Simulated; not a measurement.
Reactions of C3H9BO, SMILES `BOCCC`.

Computed with an electronic-structure code on PBE0-D4/def2-TZVP structures; ΔE is electronic, products minus reactants. CCSD(T)/CBS adds triple-zeta CCSD(T) − MP2 to the extrapolated MP2 energy (def2 sets, frozen cores). This one scheme is used for every species. Double bonds are as drawn, so ΔE can hold a change between cis and trans. For Ga outer-core shells are correlated without core-valence functions, which leaves a few kJ/mol of doubt a bond. Scalar relativity is left out up to krypton. Each species was taken in one conformer, which may not be the lowest. Close contacts that the SMILES don't draw, and that count in the energies: S···B 2.14 Å in `BC(=N)CS`.

```tsv
reaction	HF/CBS(def2) (kcal/mol)
`BOCCC` + `FCC1CC1` → `BC1CC1` + `CCCOCF`	33.3
`BOCCC` + `N=C(O)Cl` → `BOC(=N)Cl` + `CCCO`	11.6
`BOCCC` + `[SiH3][GaH][SH]` → `B[S][GaH][SiH3]` + `CCCO`	19.5
`BOCCC` + `N=CCS` → `BC(=N)CS` + `CCCO`	45.1
`BOCCC` + `CCC(=O)O` → `CCOC(=O)CC` + `BOC`	9.4
`BOCCC` + `CC(C)C` → `CCCCC(C)C` + `BO`	-4.6
`BOCCC` → `CBCOC`	35.1
`BOCCC` + `[SiH3]S` → `BS[SiH3]` + `CCCO`	17.1
`BOCCC` + CH₃SH → `BOCCS` + `CC`	0.0
`BOCCC` + `C/C=C(\O)[SiH3]` → `B/C(O)=C/C` + `CCCO[SiH3]`	1.0
```

Give the CCSD(T)/CBS values in the same order. (Best estimate.)

The calculation gave: 33.0, 12.1, 16.3, 33.5, 10.7, -8.6, 35.3, 13.9, -0.5, 4.3 kcal/mol.

Largest T1 diagnostic: 0.014, for `B[S][GaH][SiH3]`.

Wall times of runs on species here: PBE0-D4/def2-TZVP vibrational analysis (17 runs), 7.5 s to 3.9 min each. They ran on 2 to 4 threads of various AMD EPYC, Arm Neoverse and Intel Xeon processors (where recorded), plus one NVIDIA H100 GPU for one of the runs. Some shared hosts and GPUs; development build.
